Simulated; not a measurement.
Results of a calculation; reference values are marked as such.
Pb2+, 80 electrons, occupied as [Hg].

Level of theory: scalar-relativistic Kohn-Sham, PBE, spin-polarised, spherical densities, finite nucleus; Fermi nuclear charge, rms radius 5.5012 fm (a radial shooting solver on a logarithmic mesh with Libxc functionals).

Energy parts (eV):
part                       energy
total                  -568046.50
kinetic                 641575.40
electron-nucleus      -1416527.65
Hartree                 217406.22
exchange-correlation    -10500.46

Orbitals (lengths in bohr, moments of r in powers of bohr; r(max) is where P^2 peaks; r(90%) holds 90 % of the orbital's charge):
orbital  occ.  eigenvalue (eV)      <r>  r(90%)    r(max)
1s          2        -88090.97  0.01606  0.0294  0.009847
2s          2        -15771.32  0.06762   0.105   0.05717
2p          6        -13536.43  0.06144   0.100   0.04761
3s          2        -3798.829   0.1746   0.256    0.1612
3p          6        -3157.602   0.1765   0.264    0.1613
3d         10        -2501.974   0.1599   0.248    0.1314
4s          2        -873.0247   0.3843   0.550    0.3623
4p          6        -662.7718   0.4100   0.594    0.3823
4d         10        -418.9222   0.4310   0.641    0.3884
4f         14        -149.7110   0.4538   0.720    0.3498
5s          2        -160.8165   0.8538    1.22    0.7890
5p          6        -102.6238   0.9769    1.41    0.8819
5d         10         -37.8542    1.292    1.95     1.071
6s          2         -27.4295    2.176    3.15     1.918

The highest occupied level is 6s at -27.429 eV. The electron density at the nucleus is 2.956e+06 e/bohr^3 (large components only). The density falls to 0.001 e/bohr^3 at r = 3.68 bohr. For comparison, the ionisation energy in NIST's Atomic Spectra Database is 31.937 eV (measured). In exact Kohn-Sham theory the highest level is minus the ionisation energy, but local and semilocal functionals leave it too shallow, through self-interaction and a potential that decays too fast; potentials with the right tail come closer. Summed over all electrons, <r^2> = 45.78 bohr^2, which gives a Langevin (diamagnetic) susceptibility term of -36.3 x 10^-6 cm^3/mol.

Beside tabulated values, note that scalar-relativistic runs lack spin-orbit coupling.

Cost: the calculation behind this took 0.26 s of wall time on one thread (processor not recorded).
